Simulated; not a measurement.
Input:

Input:
```yaml
crystal:
  periodic: [false, false, false]
  atoms:
    - {symbol: N, position_ang: [-1.11076460, 0.28030163, 0.08055712]}
    - {symbol: C, position_ang: [0.07200670, -0.43871130, 0.00329552]}
    - {symbol: O, position_ang: [1.12407232, 0.08963808, -0.18420903]}
    - {symbol: H, position_ang: [-1.64926656, -0.04694835, 0.88999938]}
basis:
  gaussian:
    orbitals: def2-TZVP
hamiltonian:
  xc: b3lyp
  dispersion: d3bj
magnetization: {spin_polarized: true, initial_magnetization: 2}
phonons: {temperatures: {t_min: 298.15, t_max: 298.15, t_step: 100}}
```

### Question
What final total energy does it print?

### Answer
-168.62583 Eh (unrestricted B3LYP-D3(BJ)/def2-TZVP), for triplet HNCO at its bent minimum. This is an excited state: the ground state of HNCO is a closed-shell singlet. The basis has 99 functions.
